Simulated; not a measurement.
Reaction (redistribution): `C[O][Al]([OH])[SiH3]` + `[F][Ge]([SH])([Cl])[Cl]` → `[F][Ge]([SiH3])([SH])[Cl]` + `C[O][Al]([OH])[Cl]`

Calculated with an electronic-structure code (gas phase, PBE0-D4/def2-TZVP geometries, no zero-point term in ΔE). CBS: MP2 limit from def2 TZ/QZ plus the TZ coupled-cluster correction, frozen cores. DFT in def2-TZVPP. B3LYP here is the variant with VWN-RPA as its local correlation; programs differ in this. For Ge outer-core shells are correlated without core-valence functions, which leaves a few kJ/mol of doubt a bond. Scalar relativity is left out up to krypton. Each species was taken in one conformer, which may not be the lowest.

`C[O][Al]([OH])[SiH3]`:

Cartesian coordinates in Å:
```
C 1.131 -0.980 -1.608
O 0.350 0.163 -1.420
Al -0.496 0.857 -0.139
O -1.326 2.307 -0.402
Si -0.579 -0.137 2.086
H 1.224 -1.583 -0.696
H 0.692 -1.613 -2.387
H 2.139 -0.700 -1.931
H -1.342 2.761 -1.244
H -1.980 -0.444 2.490
H 0.193 -1.411 2.139
H -0.005 0.779 3.111
```

`[F][Ge]([SH])([Cl])[Cl]`:

Cartesian coordinates in Å:
```
F 1.603 0.606 0.721
Ge 0.011 0.415 0.099
S -0.072 -1.202 -1.361
Cl -0.506 2.233 -0.849
Cl -1.201 0.081 1.807
H 0.164 -2.132 -0.417
```

`[F][Ge]([SiH3])([SH])[Cl]`:

Cartesian coordinates in Å:
```
F -1.423 1.637 0.652
Ge -0.647 0.536 -0.449
Si 1.369 -0.220 0.578
S -2.123 -0.985 -1.055
Cl -0.261 1.672 -2.225
H 2.157 0.964 0.996
H 2.102 -1.030 -0.423
H 0.992 -1.049 1.750
H -2.165 -1.526 0.176
```

`C[O][Al]([OH])[Cl]`:

Z-matrix (Å, degrees):
```
C
O 1 1.399
H 1 1.094 2 109.8
H 1 1.096 2 112.5 3 120.6
H 1 1.094 2 109.8 3 -118.7
Al 2 1.667 1 135.7 3 -120.3
Cl 6 2.092 2 120.2 1 -0.1
O 6 1.681 2 118.8 1 179.9
H 8 0.956 6 122.4 2 -179.9
```

Task: Is it downhill or uphill in electronic energy at CCSD(T)/CBS, and by how much? (An estimate is asked.)

Result: The calculation gave: Downhill: ΔE = -1.13 eV.

Task: What do these levels give: PBE-D4, B3LYP-D4, ωB97X-V, PBE0, B3LYP, HF/def2-TZVPP, SCS-MP2/def2-TZVPP, CCSD/def2-TZVPP, SCS-MP2/def2-QZVPP, HF/CBS(def2), MP2/CBS(def2), CCSD/CBS(def2)? (An estimate is asked.)

Result: the program gave: PBE-D4 -1.00, B3LYP-D4 -1.11, ωB97X-V -1.05, PBE0 -1.03, B3LYP -1.10, HF/def2-TZVPP -1.14, SCS-MP2/def2-TZVPP -1.10, CCSD/def2-TZVPP -1.08, SCS-MP2/def2-QZVPP -1.14, HF/CBS(def2) -1.14, MP2/CBS(def2) -1.19, CCSD/CBS(def2) -1.15 eV.

Largest T1 diagnostic among the species: 0.013.

From PBE to PBE0 (25 % exact exchange), in def2-TZVPP and without D4, ΔE moves by −0.04 eV.

Wall times of runs on species here (6 to 12 atoms): PBE-D4/def2-TZVPP single point (4 runs), 1.7 to 3.2 s each; PBE0-D4/def2-TZVPP single point (4 runs), 2 to 6 s each; wB97X-V/def2-TZVPP single point (4 runs), 4.7 to 13 s each; MP2/def2-QZVPP single point (4 runs), 12 to 30 s each; PBE0-D4/def2-TZVP vibrational analysis (3 runs), 86 s to 2 min each; CCSD(T)/def2-TZVPP single point (4 runs), 51 s to 5.1 min each. They ran on 4 threads of various Arm Neoverse and Intel Xeon processors (where recorded). Some hosts were shared with other jobs. The program was a development build.
